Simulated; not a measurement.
Pr V, configuration [Xe] 4f0.75 5f0.25 (fractional occupations, a model configuration). Method: Dirac Kohn-Sham, SOGGA, spin-unpolarised, spherical densities, point nucleus; open shells fill j = l - 1/2 first; computed with a radial shooting solver on a logarithmic mesh with Libxc functionals.

Unscreened Slater integrals over Kohn-Sham orbitals (hartree). Large and small components are both included. Empty in this configuration: 4f7/2.

integral,value
"F0(5f5/2,5f5/2)",0.25074
"F2(5f5/2,5f5/2)",0.13243
"F4(5f5/2,5f5/2)",0.088465
"F0(5f5/2,4f5/2)",0.33260
"F2(5f5/2,4f5/2)",0.056369
"F4(5f5/2,4f5/2)",0.024289
"G0(5f5/2,4f5/2)",0.021385
"G2(5f5/2,4f5/2)",0.022394
"G4(5f5/2,4f5/2)",0.016392
"F0(5f5/2,5p3/2)",0.31250
"F2(5f5/2,5p3/2)",0.096345
"G2(5f5/2,5p3/2)",0.042276
"G4(5f5/2,5p3/2)",0.029677
"F0(5f5/2,5p1/2)",0.31397
"G2(5f5/2,5p1/2)",0.036003
"F0(5f5/2,4f7/2)",0.33239
"F2(5f5/2,4f7/2)",0.056667
"F4(5f5/2,4f7/2)",0.024419
"G2(5f5/2,4f7/2)",0.022353
"G4(5f5/2,4f7/2)",0.016392
"G6(5f5/2,4f7/2)",0.012450
"F0(4f5/2,4f5/2)",1.0063
"F2(4f5/2,4f5/2)",0.48379
"F4(4f5/2,4f5/2)",0.30459
"F0(4f5/2,5p3/2)",0.66219
"F2(4f5/2,5p3/2)",0.23898
"G2(4f5/2,5p3/2)",0.11996
"G4(4f5/2,5p3/2)",0.095075
"F0(4f5/2,5p1/2)",0.68406
"G2(4f5/2,5p1/2)",0.13458
"F0(4f5/2,4f7/2)",1.0028
"F2(4f5/2,4f7/2)",0.48212
"F4(4f5/2,4f7/2)",0.30353
"G2(4f5/2,4f7/2)",0.48131
"G4(4f5/2,4f7/2)",0.30305
"G6(4f5/2,4f7/2)",0.21832
"F0(5p3/2,5p3/2)",0.55658
"F2(5p3/2,5p3/2)",0.30286
"F0(5p3/2,5p1/2)",0.56756
"G2(5p3/2,5p1/2)",0.30664
"F0(5p3/2,4f7/2)",0.66128
"F2(5p3/2,4f7/2)",0.23999
"G2(5p3/2,4f7/2)",0.12151
"G4(5p3/2,4f7/2)",0.096118
"F0(5p1/2,5p1/2)",0.57950
"F0(5p1/2,4f7/2)",0.68306
"G4(5p1/2,4f7/2)",0.10639
"F0(4f7/2,4f7/2)",0.99934
"F2(4f7/2,4f7/2)",0.48048
"F4(4f7/2,4f7/2)",0.30251
"F6(4f7/2,4f7/2)",0.21792

Cost: the run behind this took 0.18 s of wall time on one thread of Arm Neoverse V2. The host was shared with other jobs, which can slow a run.
